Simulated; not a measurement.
Reactions of CH5AlBrN (`[NH2][AlH][CH2]Br`).

Program: an electronic-structure code. Geometries: PBE0-D4/def2-TZVP. ΔE: electronic, gas phase. CCSD(T)/CBS adds triple-zeta CCSD(T) − MP2 to the extrapolated MP2 energy (def2 sets, frozen cores). This one scheme is used for every species, atoms too. Double bonds are as drawn, so ΔE can hold a change between cis and trans. DFT in def2-TZVPP. B3LYP here is the variant with VWN-RPA as its local correlation; programs differ in this. No spin–orbit coupling; open shells (•) take unrestricted orbitals. Spin–orbit coupling would lower the free atoms: a little for Al, C; clearly for Br. Bonds to Br are less sure, by a few kJ/mol each and by 10 to 20 or more in all where they break to atoms, as the def2 sets lack core-valence functions. Scalar relativity is left out up to krypton. One conformer a species, not always the lowest. Close contacts that the SMILES don't draw, and that count in the energies: Br···Al 2.84 Å in `[NH2][AlH][CH2]Br`; Cl···Al 2.70 Å in `[NH2][AlH][CH2]Cl`.

| reaction | CCSD(T)/CBS(def2) (kcal/mol) |
| --- | --- |
| `[NH2][AlH][CH2]Br` → `[CH2]` (triplet) + `[NH2][AlH][Br]` | ? |
| `[NH2][AlH][CH2]Br` + HBr → `[NH2][AlH][Br]` + `CBr` | -39.4 |
| `[NH2][AlH][CH2]Br` + HCl → `[NH2][AlH][CH2]Cl` + HBr | 4.2 |
| `[NH2][AlH][CH2]Br` + H₂O → `[NH2][AlH][OH]` + `CBr` | -31.0 |
| `[NH2][AlH][CH2]Br` + `C[SiH3]` → `[NH2][AlH][CH2][SiH3]` + `CBr` | -1.8 |
| `[NH2][AlH][CH2]Br` → Al• + Br• + C• + 5 H• + N• | ? |
| `[NH2][AlH][CH2]Br` + CH₄ → `[CH3][AlH][CH2]Br` + NH₃ | 26.1 |
| `[NH2][AlH][CH2]Br` + `O=C/C=C\O` → `[NH2][AlH][CH]=O` + `O/C=C\CBr` | ? |
| `[NH2][AlH][CH2]Br` + `O/C=[CH]\[AlH2]` → `[NH2][AlH][AlH2]` + `O/C=C\CBr` | 14.5 |
| `[NH2][AlH][CH2]Br` + `O[SiH2][SiH3]` → `[NH2][AlH][O][SiH2][SiH3]` + `CBr` | -38.3 |

Question: Fill in the missing values. (Estimate.)

Answer: the program gave: `[NH2][AlH][CH2]Br` → `[CH2]` (triplet) + `[NH2][AlH][Br]`: +60.8 kcal/mol; `[NH2][AlH][CH2]Br` → Al• + Br• + C• + 5 H• + N•: +696.3 kcal/mol; `[NH2][AlH][CH2]Br` + `O=C/C=C\O` → `[NH2][AlH][CH]=O` + `O/C=C\CBr`: +23.5 kcal/mol.

Largest T1 diagnostic: 0.018, for `O=C/C=C\O`.

Wall-clock times of runs on species here (2 to 13 atoms): PBE0-D4/def2-TZVPP single point (21 runs), 0.2 to 4.5 s each on 2 to 4 threads; PBE0-D4/def2-TZVP relaxation (21 runs), 0.65 s to 1.9 min each on 2 to 4 threads; CCSD(T)/def2-TZVPP single point (21 runs), 0.25 s to 4.4 min each on 2 to 4 threads, plus one NVIDIA H100 GPU for one of the runs; PBE0-D4/def2-TZVP vibrational analysis (18 runs), 0.8 s to 2.6 min each on 2 to 4 threads. They ran on various AMD EPYC and Arm Neoverse processors (where recorded). Some hosts and some GPUs were shared with other jobs. The program was a development build.
